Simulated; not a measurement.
Reactions of C4H12N2Si (`CN(C)[Si]N(C)C`).

Isolated molecules relaxed with PBE0-D4/def2-TZVP; ΔE leaves out vibrations. CBS: MP2 limit from def2 TZ/QZ plus the TZ coupled-cluster correction, frozen cores. This one scheme is used for every species, atoms too. Functionals use def2-TZVPP. Open shells (•) are unrestricted, without spin–orbit coupling. Spin–orbit coupling would lower the free atoms: a little for C, Si. Bonds to Ga are less sure, by a few kJ/mol each and by 10 to 20 or more in all where they break to atoms, as the def2 sets lack core-valence functions. Scalar relativity is left out up to krypton. One conformer a species, not always the lowest.

| reaction | ωB97M-V (kJ/mol) | ωB97X-V (kJ/mol) |
| --- | --- | --- |
| `CN(C)[Si]N(C)C` + H₂O → `CN(C)[Si]O` + `CNC` | -48 | -49 |
| `CN(C)[Si]N(C)C` + HCl → `CN(C)[Si]Cl` + `CNC` | -62 | -60 |
| `CN(C)[Si]N(C)C` + `[OH][GaH][SH]` → `CN(C)[SiH]` + `C[N](C)[Ga]([OH])[SH]` | 56 | 51 |
| `CN(C)[Si]N(C)C` + CH₃OH → `CN(C)[Si]O` + `CN(C)C` | -88 | -86 |
| `CN(C)[Si]N(C)C` + H₂ → `CN(C)[SiH]` + `CNC` | 62 | 59 |
| `CN(C)[Si]N(C)C` + CH₄ → `C[Si]N(C)C` + `CNC` | 94 | 93 |
| `CN(C)[Si]N(C)C` → `CN(C)[SiH]` + `C=NC` | 196 | 198 |
| `CN(C)[Si]N(C)C` + H–F → `CN(C)[Si]F` + `CNC` | -101 | -102 |
| `CN(C)[Si]N(C)C` + NH₃ → `CN(C)[Si]N` + `CNC` | -9 | -11 |
| `CN(C)[Si]N(C)C` → 4 C• + 12 H• + 2 N• + Si• | 7229 | 7221 |

Question: Give the CCSD(T)/CBS values in the same order. (Best estimate.)

Answer: the program gave: -40, -58, 44, -86, 63, 94, 192, -91, -6, 7189 kJ/mol.

Largest T1 diagnostic: 0.015, for `CN(C)[SiH]`.

Wall-clock times of runs on species here (2 to 19 atoms): PBE0-D4/def2-TZVPP single point (19 runs), 0.05 to 15 s each on 2 to 4 threads, plus one NVIDIA H100 GPU for 2 of the runs; PBE0-D4/def2-TZVP vibrational analysis (17 runs), 0.15 s to 3.4 min each on 2 to 4 threads. They ran on various AMD EPYC, Arm Neoverse and Intel Xeon processors (where recorded). Some hosts and some GPUs were shared, and the program was a development build.
